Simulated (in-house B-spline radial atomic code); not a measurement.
Rn²⁺ is squeezed into an impenetrable sphere of radius R (the orbitals vanish at R). Level of theory: Dirac-Hartree-Fock, average of configuration, Fermi nucleus of rms radius 5.6915 fm; calculated with a B-spline radial code for spherical atoms.

Energies in eV above the free ion in [Xe] 4f14 5d10 6s2 6p4:

```tsv
R (bohr)	highest level (eV)	[Xe] 4f14 5d10 6s2 6p4	[Kr] 4d10 4f14 5s2 5p5 5d10 6s2 6p4 6f1	[Xe] 4f14 5d10 6s1 6p4 6f1
7.88	-28	0.001489	164.8	43.52
5.79	-27.9	0.1599	171.2	50.27
4.75	-27.2	1.399	180.1	59.62
4.49	-26.7	2.371	184	63.74
3.66	-22.9	12.5	208.9	89.82
2.96	-11.5	51.76	274.5	155.8
2.71	-2.54	87.9	326.8	207
2.31	25.5	215.8	495.8	368.8
1.99	74.2	473.2	811.1	665.7
1.28	515	3758	4467	4083
```

Does [Kr] 4d10 4f14 5s2 5p5 5d10 6s2 6p4 6f1 fall below [Xe] 4f14 5d10 6s2 6p4 under compression?

No, it stays above over the whole range.

Does [Xe] 4f14 5d10 6s1 6p4 6f1 fall below [Xe] 4f14 5d10 6s2 6p4 under compression?

No, it stays above over the whole range.

The highest level is first positive in the row R = 2.31 bohr, pushed up by confinement above the zero of the free ion's potential. Each configuration is held fixed and needn't be the lowest in the sphere.

Run times: 31 timed runs behind this took 0.77 to 1.7 s of wall time each (median 0.98 s), on one thread (processor not recorded).
